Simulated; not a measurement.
All-electron atom: the bohrium ion Bh0.5+ in [Rn] 5f14 7s2 6d(up 4.25, down 0.25) (fractional occupations, a model configuration). All-electron calculation, scalar-relativistic Kohn-Sham, PBE, spin-polarised, spherical densities, finite nucleus; Fermi nuclear charge, rms radius 5.97 fm (estimated from 0.836 A^(1/3) + 0.57 fm). Program: a radial shooting solver on a logarithmic mesh with Libxc functionals.

Normalised radial functions P(r) = r R(r), r in bohr:

r,7s down,6d up,6d down
0.001648,0.0492,0.0001,0.0001
0.002251,0.0543,0.0001,0.0001
0.003076,0.0572,0.0003,0.0003
0.004236,0.0561,0.0008,0.0007
0.005787,0.0485,0.0017,0.0017
0.007905,0.0320,0.0037,0.0036
0.0108,0.0049,0.0078,0.0077
0.01487,-0.0316,0.0166,0.0164
0.02032,-0.0665,0.0329,0.0325
0.02776,-0.0822,0.0610,0.0603
0.03792,-0.0564,0.1026,0.1014
0.05222,0.0192,0.1503,0.1485
0.07135,0.0993,0.1715,0.1694
0.09747,0.0984,0.1188,0.1174
0.1332,-0.0265,-0.0317,-0.0313
0.1834,-0.1526,-0.2033,-0.2009
0.2505,-0.0642,-0.1998,-0.1973
0.3422,0.1673,0.0550,0.0548
0.4676,0.1687,0.3257,0.3219
0.6388,-0.1471,0.2557,0.2512
0.8797,-0.3287,-0.1778,-0.1787
1.202,-0.0528,-0.6053,-0.5976
1.642,0.4155,-0.7659,-0.7474
2.243,0.6739,-0.6534,-0.6409
3.089,0.5994,-0.4070,-0.4194
4.22,0.3481,-0.1874,-0.2142
5.765,0.1314,-0.0603,-0.0811
7.876,0.0286,-0.0118,-0.0201

7s down: eigenvalue -9.813 eV, 6 radial nodes at r = 0.0113, 0.0488, 0.126, 0.273, 0.561, 1.25 bohr, <r> = 2.86 bohr, 90 % of the charge inside 4.19 bohr. 6d up: eigenvalue -9.368 eV, 3 radial nodes at r = 0.126, 0.325, 0.784 bohr, <r> = 2.10 bohr, 90 % of the charge inside 3.22 bohr. 6d down: eigenvalue -7.131 eV, 3 radial nodes at r = 0.126, 0.324, 0.783 bohr, <r> = 2.17 bohr, 90 % of the charge inside 3.41 bohr.

Timing: the run behind this took 0.36 s of wall time on one thread (processor not recorded).
